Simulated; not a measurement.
All-electron atom: Lr+ in [Rn] 5f14 7s2 (the NIST ground configuration). Method: scalar-relativistic Kohn-Sham, r2SCAN, spin-unpolarised, spherical densities, finite nucleus; meta-GGA in the generalised Kohn-Sham scheme; Fermi nuclear charge, rms radius 5.95 fm (estimated from 0.836 A^(1/3) + 0.57 fm); computed with a radial shooting solver on a logarithmic mesh with Libxc functionals.

Normalised radial functions P(r) = r R(r), r in bohr:

r	6p	5f	7s
0.001473	0.0064	0.0000	0.0394
0.002029	0.0105	0.0000	0.0448
0.002772	0.0169	0.0000	0.0491
0.003817	0.0271	0.0000	0.0510
0.005215	0.0423	0.0000	0.0483
0.007181	0.0652	0.0001	0.0386
0.009811	0.0957	0.0003	0.0198
0.01351	0.1336	0.0009	-0.0093
0.01846	0.1689	0.0025	-0.0429
0.02542	0.1838	0.0074	-0.0699
0.03473	0.1476	0.0199	-0.0684
0.04782	0.0326	0.0514	-0.0210
0.06533	-0.1349	0.1180	0.0570
0.08997	-0.2490	0.2436	0.1032
0.1229	-0.1474	0.4173	0.0400
0.1693	0.1685	0.5710	-0.1004
0.2312	0.3460	0.5386	-0.1258
0.3185	0.0434	0.1707	0.0597
0.4351	-0.4349	-0.4382	0.1992
0.5991	-0.3710	-0.9686	0.0181
0.8185	0.3066	-1.0868	-0.2671
1.127	0.8942	-0.8519	-0.2393
1.54	0.9009	-0.5198	0.1279
2.121	0.5327	-0.2478	0.5190
2.897	0.2005	-0.0942	0.6476
3.99	0.0454	-0.0265	0.4818
5.451	0.0057	-0.0051	0.2174
7.506	0.0003	-0.0005	0.0512
10.25	0.0000	0.0000	0.0059

6p: eigenvalue -38.774 eV, 4 radial nodes at r = 0.0510, 0.145, 0.327, 0.722 bohr, <r> = 1.50 bohr, 90 % of the charge inside 2.17 bohr. 5f: eigenvalue -20.162 eV, 1 radial node at r = 0.350 bohr, <r> = 0.986 bohr, 90 % of the charge inside 1.57 bohr. 7s: eigenvalue -11.528 eV, 6 radial nodes at r = 0.0123, 0.0523, 0.135, 0.293, 0.610, 1.40 bohr, <r> = 3.21 bohr, 90 % of the charge inside 4.64 bohr.

Run time: the calculation behind this needed 0.18 s of wall time on one thread (processor not recorded).
